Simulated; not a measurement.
`C=C[SiH2]I` + `[AlH2][SH]` → `C=C[SiH2][S][AlH2]` + HI  (ligand exchange at the Si–I bond)

Program: an electronic-structure code. Geometries: PBE0-D4/def2-TZVP. ΔE: electronic, gas phase. CCSD(T)/CBS is the MP2 limit (def2-TZVPP, def2-QZVPP) plus CCSD(T) − MP2 in def2-TZVPP, frozen cores. This one scheme is used for every species. Functionals use def2-TZVPP. B3LYP here is the variant with VWN-RPA as its local correlation; programs differ in this. def2 core potentials past Kr. For I outer-core shells are correlated without core-valence functions, which leaves a few kJ/mol of doubt a bond. Each species was taken in one conformer, which may not be the lowest.

| level | ΔE (kJ/mol) |
| --- | --- |
| B3LYP | 30.2 |
| MP2/def2-QZVPP | 25.8 |

(1) What does CCSD(T)/CBS give? (An estimate is asked.)

Largest T1 diagnostic among the species: 0.012.

## Answers

(1) Computed: +24.5 kJ/mol. The listed levels differ from it by 5.7, 1.3 kJ/mol.

In def2-TZVPP, CCSD(T) changes the Hartree–Fock value by −15.9 kJ/mol (the triples alone add −2.4 kJ/mol) and MP2 changes it by −12.7 kJ/mol. The D4 term adds −9.0 kJ/mol with B3LYP and −5.1 kJ/mol with PBE0; it sums over pairs of atoms, weighted by their polarisabilities, and B3LYP, whose exchange is more repulsive, gets the larger term.

CCSD(T)/CBS has its own doubt, a few kJ/mol and more with outer-core shells, so smaller differences from it don't rank the levels.

Wall-clock times of runs on species here (2 to 12 atoms): PBE0-D4/def2-TZVPP single point (4 runs), 0.35 to 4.4 s each; CCSD(T)/def2-TZVPP single point (4 runs), 0.8 s to 2.9 min each. They ran on 2 to 4 threads of Arm Neoverse V1 (where recorded). Some hosts were shared, and the program was a development build.
